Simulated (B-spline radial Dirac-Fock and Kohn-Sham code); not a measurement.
**Photoemission from Ac at 2740 eV, detector at θ = 54.7°, φ = 180°**

System: the free actinium atom, configuration [Rn] 6d1 7s2. The computed values come from a B-spline atomic structure program: Dirac-Hartree-Slater photoionisation with a Latter tail; cross sections with all multipoles, angular parameters from the dipole term and its interference with E2. Thresholds are tabulated edges, those marked * orbital energies of the model. For linearly polarised light dσ/dΩ = σ/(4π) [1 + β P₂(cos θ) + (δ + γ cos²θ) sin θ cos φ], with θ from the polarisation vector and φ the angle between the beam and the projection of the electron momentum on the plane normal to the polarisation. The dipole factor is 1 + βP₂ and the non-dipole term is the rest of the bracket. Open shells are filled statistically over j.

```csv
subshell,threshold (eV),σ (kb),β,γ,δ,dipole factor,non-dipole term,dσ/dΩ (kb/sr)
4s,1269.0,12.8,1.76,0.74,-0.001,1.002,-0.200,0.815
4p1/2,1080.0,14.8,1.54,0.43,0.002,1.001,-0.119,1.04
4p3/2,890.0,40.0,1.50,0.17,0.001,1.001,-0.046,3.04
4d3/2,675.0,51.4,1.25,-0.06,0.018,1.001,+0.001,4.10
4d5/2,639.0,72.4,1.33,-0.04,0.017,1.001,-0.003,5.75
4f5/2,319.0,36.6,1.07,0.41,0.118,1.001,-0.210,2.31
4f7/2,319.0,46.2,1.06,0.44,0.119,1.001,-0.216,2.89
5s,272.0,3.64,1.79,0.47,-0.002,1.002,-0.128,0.253
5p1/2,215.0,4.00,1.68,0.21,-0.009,1.001,-0.051,0.303
5p3/2,167.0,9.73,1.62,0.06,-0.003,1.001,-0.013,0.766
5d3/2,80.00,9.00,1.37,-0.01,0.021,1.001,-0.013,0.708
5d5/2,80.00,12.5,1.41,0.02,0.018,1.001,-0.019,0.979
6s,44.60*,0.758,1.80,0.43,-0.002,1.002,-0.115,0.0535
6p1/2,28.75*,0.707,1.70,0.18,-0.010,1.001,-0.041,0.0540
6p3/2,21.37*,1.59,1.64,0.04,-0.003,1.001,-0.008,0.125
6d3/2,4.08*,0.0666,1.39,-0.01,0.021,1.001,-0.015,0.00523
6d5/2,3.62*,0.0850,1.42,0.02,0.019,1.001,-0.022,0.00663
7s,5.18*,0.0829,1.80,0.42,-0.002,1.002,-0.113,0.00586
```
